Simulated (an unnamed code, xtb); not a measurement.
One start relaxed at several levels (xtb for GFN2-xTB, else the unnamed code in def2-TZVP with def2 ECPs; the unnamed code runs unrestricted): SbTe3, start arrangement: zigzag chain, atoms in the order Te-Sb-Te-Te.

```xyz
4

Te    -1.1151    -2.9693    -2.0896
Sb    -0.4220    -0.2888    -1.3399
Te     0.4220     0.2888     1.3399
Te     1.1151     2.9693     2.0896
```
Charge 0, spin multiplicity 2.

Bonds are judged by distance (1.2 times the sum of covalent radii, 1.32 for bridging hydrogen, 1.5 where pieces are held stiffly; atoms across a flat four-ring of two O, N, S or halogen bridges, and doubly bridged s-block atoms, are not joined).

The multiplicity alone is fixed; the levels may sit in different spatial states.

```csv
level,first stationary point,lowering from it (kcal/mol),final structure,point group,Sb–Te bonds (Å),Te–Te bonds (Å),lowest mode (cm⁻¹),"rough cost (core-s, shared machine)"
GFN2-xTB,very flat minimum (lowest mode 12 cm⁻¹; its symmetry is not resolved),0.0,network as at the start; a trans-bent chain Te–Sb–Te–Te,Cs,2.599 to 2.735,2.636,12,-
PBE0-D3(BJ),not tested (no Hessian),0.0,network as at the start; a trans-bent chain Te–Sb–Te–Te,Cs,2.558 to 2.762,2.631,-,700
```

Spin–orbit coupling is left out, which matters for heavy atoms. The multiplicity was held at 2; other spin states were not compared, and one may lie lower.
GFN2-xTB: Another start of this set ends 13.7 kcal/mol lower at this level ([Sb]1[Te][Te][Te]1; C2v).
GFN2-xTB: This xTB method has no spin polarisation; the multiplicity only sets the occupations.
PBE0-D3(BJ): At the end point <S²> = 0.78.
